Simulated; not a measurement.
Species: neutral praseodymium. Configuration: [Kr] 4d10 4f3 5s1.75 5p6 6s2 6p0.25 (fractional occupations, a model configuration). All-electron calculation, scalar-relativistic Kohn-Sham, Wu-Cohen GGA, spin-polarised, spherical densities, finite nucleus; open shells are filled with parallel spins first (spin-orbit coupling, left out, can overturn this in heavy ions); Fermi nuclear charge, rms radius 4.8919 fm. Program: a radial shooting solver on a logarithmic mesh with Libxc functionals.

Local quantities along the radius. ELF = 1/(1 + alpha^2) is the electron localisation function; alpha = (tau - tau_W)/tau_unif compares the Pauli kinetic energy density with that of the uniform gas (summed over spins). tau is taken from the large components.

```
   r/bohr * ELF (the largest magnitude, 0.999, reaches the edge; | marks zero)
 0.001168 |                                                      *
 0.001371 |                                                      *
 0.001609 |                                                      *
 0.001888 |                                                      *
 0.002216 |                                                      *
   0.0026 |                                                      *
 0.003027 |                                                      *
 0.003552 |                                                      *
 0.004168 |                                                      *
 0.004892 |                                                      *
  0.00574 |                                                      *
 0.006736 |                                                      *
 0.007905 |                                                      *
 0.009277 |                                                      *
  0.01089 |                                                     *
  0.01278 |                                                     *
  0.01499 |                                                   *
  0.01759 |                                                *
  0.02065 |                                          *
  0.02423 |                                *
  0.02843 |                       *
  0.03337 |                 *
  0.03884 |                  *
  0.04558 |                       *
  0.05349 |                               *
  0.06277 |                                      *
  0.07367 |                                        *
  0.08645 |                                      *
   0.1014 |                              *
    0.119 |                    *
   0.1397 |                 *
   0.1639 |                        *
   0.1924 |                                  *
   0.2258 |                                        *
   0.2649 |                                       *
   0.3109 |                            *
   0.3649 |             *
   0.4282 |            *
   0.4985 |                           *
    0.585 |                                       *
   0.6865 |                                       *
   0.8056 |                                *
   0.9453 |                    *
    1.109 |               *
    1.302 |                     *
    1.528 |                                *
    1.793 |                                   *
    2.104 |                            *
    2.469 |              *
    2.897 |      *
      3.4 |        *
     3.99 |                       *
    4.682 |                                         *
    5.495 |                                              *
    6.397 |                                        *
    7.507 |                      *
    8.809 |     *
    10.34 |*
    12.13 *
    14.24 *
    16.71 *
```

On this mesh the ELF has minima near r = 0.033, 0.14, 0.43, 1.1, 2.9 bohr, which separate the shells, and maxima near 0.074 (0.75), 0.23 (0.74), 0.69 (0.73), 1.8 (0.65), 5.5 (0.85).

Cost: the run behind this took 0.27 s (wall time) on one thread of AMD EPYC 7R43. The host was shared with other jobs.
